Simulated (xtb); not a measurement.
xtb input (GFN1-xTB):

```bash
xtb mol.xyz --gfn 1 --sp --chrg 0 --uhf 0
```
mol.xyz:
```
3

Be     0.00000000     0.00000000     0.00000000
Cl    -0.00000000    -0.00000000    -1.80410498
Cl     0.00000000     0.00000000     1.80410498
```

Output:

```
           -------------------------------------------------
          |                Calculation Setup                |
           -------------------------------------------------

           -------------------------------------------------
          |                 G F N 1 - x T B                 |
           -------------------------------------------------

        Reference                      10.1021/acs.jctc.7b00118
      * Hamiltonian:
        H0-scaling (s, p, d)           1.850000    2.250000    2.000000
        zeta-weighting                 0.000000
      * Dispersion:
        s8                             2.400000
        a1                             0.630000
        a2                             5.000000
        s9                             0.000000
      * Repulsion:
        kExp                           1.500000
        rExp                           1.000000
      * Coulomb:
        alpha                          2.000000
        third order                    atomic
        anisotropic                    false
      * Halogen bond correction:
        rad-scale                      1.300000
        damping                        0.440000

          ...................................................
          :                      SETUP                      :
          :.................................................:
          :  # basis functions                  24          :
          :  # atomic orbitals                  22          :
          :  # shells                            8          :
          :  # electrons                        16          :
          :  # halogen bonds                     0          :
          :  max. iterations                   250          :
          :  Hamiltonian                  GFN1-xTB          :
          :  restarted?                      false          :
          :  GBSA solvation                  false          :
          :  PC potential                    false          :
          :  electronic temp.          300.0000000     K    :
          :  accuracy                    1.0000000          :
          :  -> integral cutoff          0.2500000E+02      :
          :  -> integral neglect         0.1000000E-07      :
          :  -> SCF convergence          0.1000000E-05 Eh   :
          :  -> wf. convergence          0.2000000E-04 e    :
          :  Broyden damping             0.4000000          :
          :  net charge                          0          :
          :  unpaired electrons                  0          :
          ...................................................

 iter      E             dE          RMSdq      gap      omega  full diag
   1     -9.3885057 -0.938851E+01  0.824E+00    6.91       0.0  T
   2     -9.3926171 -0.411143E-02  0.477E+00    7.29       1.0  T
   3     -9.3926256 -0.848822E-05  0.589E-01    7.29       1.0  T
   4     -9.3926290 -0.335223E-05  0.124E-02    7.28       4.6  T
   5     -9.3926290 -0.159757E-08  0.376E-03    7.28      15.3  T
   6     -9.3926290 -0.120442E-09  0.586E-06    7.28    9856.8  T
   7     -9.3926290 -0.532907E-13  0.480E-08    7.28  100000.0  T

   *** convergence criteria satisfied after 7 iterations ***

         #    Occupation            Energy/Eh            Energy/eV
      -------------------------------------------------------------
         1        2.0000           -0.9137567             -24.8646
         2        2.0000           -0.9045529             -24.6141
         3        2.0000           -0.5133249             -13.9683
         4        2.0000           -0.5004452             -13.6178
         5        2.0000           -0.5004452             -13.6178
         6        2.0000           -0.5003548             -13.6153
         7        2.0000           -0.4787003             -13.0261
         8        2.0000           -0.4787003             -13.0261 (HOMO)
         9                         -0.2112525              -5.7485 (LUMO)
        10                         -0.2112525              -5.7485
        11                         -0.1881781              -5.1206
        12                         -0.0550910              -1.4991
        13                         -0.0435269              -1.1844
       ...                                ...                  ...
        22                          0.6320301              17.1984
      -------------------------------------------------------------
                  HL-Gap            0.2674479 Eh            7.2776 eV
             Fermi-level           -0.3449764 Eh           -9.3873 eV

 SCC (total)                   0 d,  0 h,  0 min,  0.003 sec
 SCC setup                      ...        0 min,  0.000 sec (  2.256%)
 Dispersion                     ...        0 min,  0.000 sec (  0.610%)
 classical contributions        ...        0 min,  0.000 sec (  0.450%)
 integral evaluation            ...        0 min,  0.001 sec ( 27.519%)
 iterations                     ...        0 min,  0.001 sec ( 29.446%)
 molecular gradient             ...        0 min,  0.001 sec ( 36.306%)
 printout                       ...        0 min,  0.000 sec (  3.035%)

         :::::::::::::::::::::::::::::::::::::::::::::::::::::
         ::                     SUMMARY                     ::
         :::::::::::::::::::::::::::::::::::::::::::::::::::::
         :: total energy              -9.354070877205 Eh    ::
         :: gradient norm              0.008689215010 Eh/a0 ::
         :: HOMO-LUMO gap              7.277626836766 eV    ::
         ::.................................................::
         :: SCC energy                -9.392628985387 Eh    ::
         :: -> electrostatic           0.013200230584 Eh    ::
         :: repulsion energy           0.039404104536 Eh    ::
         :: dispersion energy         -0.000845996353 Eh    ::
         :: halogen bond corr.         0.000000000000 Eh    ::
         :: add. restraining           0.000000000000 Eh    ::
         :: total charge               0.000000000000 e     ::
         :::::::::::::::::::::::::::::::::::::::::::::::::::::

           -------------------------------------------------
          |                Property Printout                |
           -------------------------------------------------

    * Orbital Energies and Occupations

         #    Occupation            Energy/Eh            Energy/eV
      -------------------------------------------------------------
         1        2.0000           -0.9137567             -24.8646
         2        2.0000           -0.9045529             -24.6141
         3        2.0000           -0.5133249             -13.9683
         4        2.0000           -0.5004452             -13.6178
         5        2.0000           -0.5004452             -13.6178
         6        2.0000           -0.5003548             -13.6153
         7        2.0000           -0.4787003             -13.0261
         8        2.0000           -0.4787003             -13.0261 (HOMO)
         9                         -0.2112525              -5.7485 (LUMO)
        10                         -0.2112525              -5.7485
        11                         -0.1881781              -5.1206
        12                         -0.0550910              -1.4991
        13                         -0.0435269              -1.1844
        14                         -0.0435269              -1.1844
        15                         -0.0433746              -1.1803
        16                         -0.0433746              -1.1803
        17                         -0.0426938              -1.1618
        18                         -0.0426938              -1.1618
        19                         -0.0248671              -0.6767
       ...                                ...                  ...
Note: The following floating-point exceptions are signalling: IEEE_DENORMAL
normal termination of xtb
        22                          0.6320301              17.1984
      -------------------------------------------------------------
                  HL-Gap            0.2674479 Eh            7.2776 eV
             Fermi-level           -0.3449764 Eh           -9.3873 eV

  Mulliken/CM5 charges         n(s)   n(p)   n(d)
     1Be    0.60917  0.85531   0.427  0.964  0.000
     2Cl   -0.30458 -0.42765   1.926  5.383 -0.005
     3Cl   -0.30458 -0.42765   1.926  5.383 -0.005

Wiberg/Mayer (AO) data.
largest (>0.10) Wiberg bond orders for each atom

 ---------------------------------------------------------------------------
     #   Z sym  total        # sym  WBO       # sym  WBO       # sym  WBO
 ---------------------------------------------------------------------------
     1   4 Be   2.284 --     2 Cl   1.142     3 Cl   1.142
     2  17 Cl   1.183 --     1 Be   1.142
     3  17 Cl   1.183 --     1 Be   1.142
 ---------------------------------------------------------------------------

Topologies differ in total number of bonds
Writing topology from bond orders to xtbtopo.mol

 dipole moment from electron density (au)
     X       Y       Z
  -0.0000   0.0000  -0.0000  total (Debye):    0.000

           -------------------------------------------------
          | TOTAL ENERGY               -9.354070877205 Eh   |
          | GRADIENT NORM               0.008689215010 Eh/α |
          | HOMO-LUMO GAP               7.277626836766 eV   |
           -------------------------------------------------

------------------------------------------------------------------------
------------------------------------------------------------------------
 total:
 SCF:
```
